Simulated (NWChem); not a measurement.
System: InNH₅F; SMILES of its parts N.[F][InH2]

Input file for NWChem:

```
start job
memory heap 200 mb stack 900 mb global 1100 mb
geometry units angstroms noautoz
  In    -0.217987     0.435295    -0.006531
  H     -1.016758     0.928100     1.440076
  H     -0.339284     0.914614    -1.658617
  F      1.619935    -0.296141     0.399045
  N     -0.505027    -1.902560    -0.059506
  H     -0.695110    -2.366561    -0.946006
  H     -1.049128    -2.358480     0.670652
  H      0.495458    -1.996220     0.159950
end
basis spherical
  In library def2-svp
  H library def2-svp
  F library def2-svp
  N library def2-svp
end
ecp
  In library def2-ecp
end
dft
  xc hfexch
  iterations 150
  vectors input atomic output neutral.movecs
end
task dft energy
charge 1
dft
  odft
  mult 2
  vectors input atomic output cation.movecs
end
task dft energy
```

Output (shortened):

```
             Northwest Computational Chemistry Package (NWChem) 7.3.0
             --------------------------------------------------------

 CS  symmetry detected

                             Geometry "geometry" -> ""
                             -------------------------

 Output coordinates in angstroms (scale by  1.889725989 to convert to a.u.)

  No.       Tag          Charge          X              Y              Z
 ---- ---------------- ---------- -------------- -------------- --------------
    1 In                  49.0000    -0.11561163     0.45468016     0.00000000
    2 H                    1.0000    -0.49809401     1.01338417     1.58595789
    3 H                    1.0000    -0.49809401     1.01338417    -1.58595789
    4 F                    9.0000     1.61592246    -0.58418340     0.00000000
    5 N                    7.0000    -0.79806329    -1.80031963     0.00000000
    6 H                    1.0000    -1.24568426    -2.19027642    -0.82749253
    7 H                    1.0000    -1.24568426    -2.19027642     0.82749253
    8 H                    1.0000     0.19566725    -2.06565521     0.00000000

 Effective nuclear repulsion energy (a.u.)     285.9288799878

      Symmetry information
      --------------------

 Group name             Cs
 Group number              2
 Group order               2
 No. of unique centers     6

 Summary of "ao basis" -> "ao basis" (spherical)
 ------------------------------------------------------------------------------
       Tag                 Description            Shells   Functions and Types
 ---------------- ------------------------------  ------  ---------------------
 In                         def2-svp                10       26   4s4p2d
 H                          def2-svp                 3        5   2s1p
 F                          def2-svp                 6       14   3s2p1d
 N                          def2-svp                 6       14   3s2p1d

      Symmetry analysis of basis
      --------------------------

        a'         52
        a"         27

            General Information
            -------------------
          SCF calculation type: DFT
          Wavefunction type:  closed shell.
          No. of atoms     :     8
          No. of electrons :    42
           Alpha electrons :    21
            Beta electrons :    21
          Charge           :     0
          Spin multiplicity:     1
          Use of symmetry is: on ; symmetry adaption is: on
          Maximum number of iterations: 150
          AO basis - number of functions:    79
                     number of shells:    37
          Convergence on energy requested:  1.00D-06
          Convergence on density requested:  1.00D-05
          Convergence on gradient requested:  5.00D-04

              XC Information
              --------------
                     Hartree-Fock (Exact) Exchange  1.000

      Superposition of Atomic Density Guess
      -------------------------------------

 Sum of atomic energies:        -374.08338989

      Non-variational initial energy
      ------------------------------

 Total energy =    -345.746906
 1-e energy   =    -834.431888
 2-e energy   =     345.739879
 HOMO         =      -0.338873
 LUMO         =       0.024756

      Symmetry analysis of molecular orbitals - initial
      -------------------------------------------------

  Numbering of irreducible representations:

     1 a'          2 a"

  Orbital symmetries:

     1 a'          2 a'          3 a'          4 a"          5 a'
     6 a'          7 a'          8 a'          9 a'         10 a"
    11 a'         12 a'         13 a"         14 a'         15 a'
    16 a"         17 a"         18 a'         19 a'         20 a'
    21 a"         22 a'         23 a'         24 a'         25 a'
    26 a"         27 a"         28 a'         29 a'         30 a"
    31 a'

   convergence    iter        energy       DeltaE   RMS-Dens  Diis-err
 ---------------- ----- ----------------- --------- --------- ---------
 d= 0,ls=0.0,diis     1   -345.8329532519 -4.89D+02  9.43D-03  6.68D-01
 d= 0,ls=0.0,diis     2   -345.8890143822 -5.61D-02  3.23D-03  2.87D-01
 d= 0,ls=0.0,diis     3   -345.9118069283 -2.28D-02  8.77D-04  2.95D-03
 d= 0,ls=0.0,diis     4   -345.9125146714 -7.08D-04  1.74D-04  1.61D-04
 d= 0,ls=0.0,diis     5   -345.9125456196 -3.09D-05  5.47D-05  2.24D-05
  Resetting Diis
 d= 0,ls=0.0,diis     6   -345.9125494681 -3.85D-06  2.49D-05  1.49D-06
 d= 0,ls=0.0,diis     7   -345.9125500072 -5.39D-07  4.83D-06  1.16D-07

         Total DFT energy =     -345.912550007176
      One electron energy =     -837.547371521347
           Coulomb energy =      383.054742344574
    Exchange-Corr. energy =      -34.365023969162
 Nuclear repulsion energy =      142.945103138760

 Numeric. integr. density =        0.000000000000

                  Occupations of the irreducible representations
                  ----------------------------------------------

                     irrep           alpha         beta
                     --------     --------     --------
                     a'               15.0         15.0
                     a"                6.0          6.0

                       DFT Final Molecular Orbital Analysis
                       ------------------------------------

 Vector   19  Occ=2.000000D+00  E=-5.055177D-01  Symmetry=a'
              MO Center=  6.2D-01, -9.2D-01,  1.4D-14, r^2= 2.5D+00
   Bfn.  Coefficient  Atom+Function         Bfn.  Coefficient  Atom+Function
  ----- ------------  ---------------      ----- ------------  ---------------
    40      0.493669  4 F  px                43     -0.380921  4 F  px
    55      0.332602  5 N  py                58     -0.270895  5 N  py
    53     -0.191907  5 N  s                 17      0.147358  1 In d -2
    11      0.128576  1 In px                52     -0.097359  5 N  s
     4     -0.085529  1 In s                 65      0.076064  6 H  s

 Vector   20  Occ=2.000000D+00  E=-4.541688D-01  Symmetry=a'
              MO Center= -2.8D-01,  3.5D-01, -2.2D-14, r^2= 3.8D+00
   Bfn.  Coefficient  Atom+Function         Bfn.  Coefficient  Atom+Function
  ----- ------------  ---------------      ----- ------------  ---------------
     3      0.289347  1 In s                 55      0.244730  5 N  py
    27      0.224379  2 H  s                 32      0.224379  3 H  s
     1     -0.208695  1 In s                 58     -0.201576  5 N  py
    41      0.195452  4 F  py                12      0.180253  1 In py
    19     -0.180371  1 In d  0              28      0.169666  2 H  s

 Vector   21  Occ=2.000000D+00  E=-4.014649D-01  Symmetry=a"
              MO Center= -3.5D-01,  8.3D-01,  6.0D-15, r^2= 3.3D+00
   Bfn.  Coefficient  Atom+Function         Bfn.  Coefficient  Atom+Function
  ----- ------------  ---------------      ----- ------------  ---------------
    13      0.312110  1 In pz                27      0.298647  2 H  s
    32     -0.298647  3 H  s                 28      0.257009  2 H  s
    33     -0.257009  3 H  s                 42      0.138189  4 F  pz
    18     -0.119312  1 In d -1              45     -0.117050  4 F  pz
    10     -0.113372  1 In pz                 7     -0.107060  1 In pz

 Vector   22  Occ=0.000000D+00  E= 8.629325D-02  Symmetry=a'
              MO Center= -2.5D-01,  5.9D-01,  4.9D-16, r^2= 7.1D+00
   Bfn.  Coefficient  Atom+Function         Bfn.  Coefficient  Atom+Function
  ----- ------------  ---------------      ----- ------------  ---------------
    15      0.758597  1 In py                14      0.690766  1 In px
    53      0.543664  5 N  s                 66     -0.140167  6 H  s
    71     -0.140167  7 H  s                 58      0.115538  5 N  py
     4     -0.114101  1 In s                  3      0.104058  1 In s
    44     -0.102953  4 F  py                11      0.102262  1 In px

 Vector   23  Occ=0.000000D+00  E= 1.208059D-01  Symmetry=a'
              MO Center= -5.6D-01,  6.6D-01,  6.0D-14, r^2= 7.8D+00
   Bfn.  Coefficient  Atom+Function         Bfn.  Coefficient  Atom+Function
  ----- ------------  ---------------      ----- ------------  ---------------
    15     -0.875413  1 In py                14      0.844269  1 In px
    28      0.428097  2 H  s                 33      0.428097  3 H  s
     4     -0.425907  1 In s                 53     -0.419784  5 N  s
    39     -0.295573  4 F  s                 66      0.277727  6 H  s
    71      0.277727  7 H  s                 76     -0.210946  8 H  s

 Vector   24  Occ=0.000000D+00  E= 1.479502D-01  Symmetry=a'
              MO Center= -5.8D-01, -2.8D-01, -6.1D-13, r^2= 8.0D+00
   Bfn.  Coefficient  Atom+Function         Bfn.  Coefficient  Atom+Function
  ----- ------------  ---------------      ----- ------------  ---------------
     4      1.252847  1 In s                 53     -1.171124  5 N  s
    28     -0.723062  2 H  s                 33     -0.723062  3 H  s
    66      0.688616  6 H  s                 71      0.688616  7 H  s
    15      0.472192  1 In py                76      0.358308  8 H  s
    58      0.165557  5 N  py                27     -0.151507  2 H  s

     Multipole analysis of the density
     ---------------------------------

     L   x y z        total         alpha         beta         nuclear
     -   - - -        -----         -----         ----         -------
     0   0 0 0      0.000000    -21.000000    -21.000000     42.000000

     1   1 0 0     -1.582645     -3.849963     -3.849963      6.117280
     1   0 1 0     -1.011876     11.523155     11.523155    -24.058185
     1   0 0 1      0.000000      0.000000      0.000000      0.000000

     2   2 0 0    -30.069027    -71.953369    -71.953369    113.837710
     2   1 1 0      5.253544     -5.409227     -5.409227     16.071997
     2   1 0 1     -0.000000     -0.000000     -0.000000      0.000000
     2   0 2 0    -21.105672    -92.716510    -92.716510    164.327347
     2   0 1 1     -0.000000     -0.000000     -0.000000      0.000000
     2   0 0 2    -29.044194    -25.949526    -25.949526     22.854857

                                 NWChem DFT Module
                                 -----------------

      Symmetry analysis of basis
      --------------------------

        a'         52
        a"         27

            General Information
            -------------------
          SCF calculation type: DFT
          Wavefunction type:  spin polarized.
          No. of atoms     :     8
          No. of electrons :    41
           Alpha electrons :    21
            Beta electrons :    20
          Charge           :     1
          Spin multiplicity:     2
          Use of symmetry is: on ; symmetry adaption is: on
          Maximum number of iterations: 150
          AO basis - number of functions:    79
                     number of shells:    37
          Convergence on energy requested:  1.00D-06
          Convergence on density requested:  1.00D-05
          Convergence on gradient requested:  5.00D-04

              XC Information
              --------------
                     Hartree-Fock (Exact) Exchange  1.000

      Superposition of Atomic Density Guess
      -------------------------------------

 Sum of atomic energies:        -374.08338989

 Renormalizing density from      42.00 to     41

      Non-variational initial energy
      ------------------------------

 Total energy =    -342.147286
 1-e energy   =    -814.564462
 2-e energy   =     329.472073
 HOMO         =      -0.589446
 LUMO         =      -0.234639

   Symmetry analysis of molecular orbitals - initial alpha
   -------------------------------------------------------

  Numbering of irreducible representations:

     1 a'          2 a"

  Orbital symmetries:

     1 a'          2 a'          3 a'          4 a"          5 a'
     6 a'          7 a'          8 a'          9 a'         10 a"
    11 a'         12 a'         13 a"         14 a'         15 a'
    16 a"         17 a"         18 a'         19 a'         20 a'
    21 a"         22 a'         23 a'         24 a'         25 a'
    26 a"         27 a'         28 a"         29 a'         30 a"
    31 a'

   Symmetry analysis of molecular orbitals - initial beta
   ------------------------------------------------------

  Numbering of irreducible representations:

     1 a'          2 a"

  Orbital symmetries:

     1 a'          2 a'          3 a'          4 a"          5 a'
     6 a'          7 a'          8 a'          9 a'         10 a"
    11 a'         12 a'         13 a"         14 a'         15 a'
    16 a"         17 a"         18 a'         19 a'         20 a'
    21 a"         22 a'         23 a'         24 a'         25 a'
    26 a"         27 a'         28 a"         29 a'         30 a"
    31 a'

   convergence    iter        energy       DeltaE   RMS-Dens  Diis-err
 ---------------- ----- ----------------- --------- --------- ---------
 d= 0,ls=0.0,diis     1   -345.2881025939 -4.88D+02  9.25D-03  5.95D-01
                                                     8.72D-03  5.41D-01
 d= 0,ls=0.0,diis     2   -345.4068125448 -1.19D-01  3.86D-03  3.89D-01
                                                     3.97D-03  3.55D-01
 d= 0,ls=0.0,diis     3   -345.5393490011 -1.33D-01  9.63D-04  8.82D-03
                                                     9.26D-04  8.14D-03
 d= 0,ls=0.0,diis     4   -345.5455708655 -6.22D-03  7.57D-04  1.56D-03
                                                     7.04D-04  1.09D-03
 d= 0,ls=0.0,diis     5   -345.5482470121 -2.68D-03  4.59D-04  3.66D-04
                                                     5.55D-04  3.89D-04
  Resetting Diis
 d= 0,ls=0.0,diis     6   -345.5492601185 -1.01D-03  3.54D-04  9.55D-05
                                                     5.00D-04  1.20D-04
 d= 0,ls=0.0,diis     7   -345.5496303936 -3.70D-04  4.51D-05  1.19D-05
                                                     5.99D-05  1.46D-05
 d= 0,ls=0.0,diis     8   -345.5496509425 -2.05D-05  4.93D-05  3.48D-06
                                                     7.50D-05  7.93D-06
 d= 0,ls=0.0,diis     9   -345.5496655845 -1.46D-05  3.37D-05  3.09D-06
                                                     3.55D-05  7.89D-07
 d= 0,ls=0.0,diis    10   -345.5496688273 -3.24D-06  1.07D-05  1.31D-07
                                                     1.07D-05  1.63D-07
 d= 0,ls=0.0,diis    11   -345.5496691705 -3.43D-07  4.19D-06  4.01D-08
                                                     2.81D-06  1.84D-08

         Total DFT energy =     -345.549669170499
      One electron energy =     -827.700743898869
           Coulomb energy =      373.286514327893
    Exchange-Corr. energy =      -34.080542738283
 Nuclear repulsion energy =      142.945103138760

 Numeric. integr. density =        0.000000000000

                  Occupations of the irreducible representations
                  ----------------------------------------------

                     irrep           alpha         beta
                     --------     --------     --------
                     a'               15.0         15.0
                     a"                6.0          5.0

                    DFT Final Alpha Molecular Orbital Analysis
                    ------------------------------------------

 Vector   19  Occ=1.000000D+00  E=-7.193634D-01  Symmetry=a"
              MO Center=  1.4D+00, -4.4D-01, -5.8D-13, r^2= 1.3D+00
   Bfn.  Coefficient  Atom+Function         Bfn.  Coefficient  Atom+Function
  ----- ------------  ---------------      ----- ------------  ---------------
    42      0.621153  4 F  pz                45     -0.464165  4 F  pz
    27      0.123838  2 H  s                 32     -0.123838  3 H  s
    28      0.121429  2 H  s                 33     -0.121429  3 H  s
    20     -0.099583  1 In d  1              18     -0.084812  1 In d -1
    16     -0.080935  1 In pz                25      0.043250  1 In d  1

[...]
```

Level: Hartree-Fock/def2-SVP with def2 effective core potentials on In, vertical spin-unrestricted ions. The geometry was optimised at PBE0/def2-SVP. def2 effective core potentials on In; no spin-orbit coupling.
